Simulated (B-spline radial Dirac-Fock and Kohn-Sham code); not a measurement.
**Pu⁷⁸⁺: scattering cross sections and density moments**

System: Pu⁷⁸⁺ in the configuration 1s2 2s2 2p6 3s2 3p4.

The run's input, task.json:

```json
{"items": [{
  "Z": 94,
  "q": 78,
  "cfg": [[1, 0, 2], [2, 0, 2], [2, 1, 6], [3, 0, 2], [3, 1, 4]],
  "A": 244,
  "rrms": 5.8948,
  "do": ["scatter"],
  "s": [0.0, 0.05, 0.1, 0.15, 0.2, 0.25, 0.3, 0.35, 0.4, 0.45, 0.5, 0.6, 0.7, 0.8, 0.9, 1.0, 1.1, 1.2, 1.4, 1.6, 1.8, 2.0, 2.5, 3.0, 3.5, 4.0, 5.0, 6.0],
  "pz": [0, 0.1, 0.2, 0.3, 0.4, 0.5, 0.6, 0.8, 1.0, 1.2, 1.4, 1.6, 1.8, 2.0, 2.5, 3.0, 4.0, 5.0, 7.0, 10.0, 15.0, 20.0, 30.0, 40.0, 60.0, 100.0],
  "hv_scatter": [1000, 5000, 30000, 50000, 100000, 200000, 500000, 1000000]
}]}
```

Launch: `python xray_run.py task.json out`

These are calculated numbers from an atomic code on a B-spline grid; the model is relativistic Hartree-Fock (Dirac-Fock) wave functions, averaged over the configuration.

- Sum of ⟨r⟩: 1.245 bohr
- Sum of ⟨r²⟩: 0.1528 bohr²
- Sum of ⟨1/r⟩: 548.66 per bohr
- Langevin diamagnetic susceptibility: -0.121 × 10⁻⁶ cm³/mol
- Lamb shielding (α²/3)Σ⟨1/r⟩: 9739 ppm

Coherent scattering is the Thomson cross section weighted by f₀², without anomalous dispersion; incoherent scattering is Klein-Nishina weighted by S. The Lamb formula is the non-relativistic shielding expression. Electron correlation is left out. A dash stands where the photon energy is too low for the approximation behind that column; near and below the binding energies the other columns are rough too.

| hν (keV) | coherent (b) | incoherent (b) | incoherent per electron (b) |
| --- | --- | --- | --- |
| 1 | 170.2 | – | – |
| 5 | 168.4 | – | – |
| 30 | 120.7 | – | – |
| 50 | 81.72 | – | – |
| 100 | 38.61 | 4.117 | 0.257 |
| 200 | 14.05 | 4.680 | 0.293 |
| 500 | 3.042 | 4.101 | 0.256 |
| 1000 | 0.8471 | 3.207 | 0.200 |

Incoherent scattering overtakes coherent scattering between 200 and 500 keV.
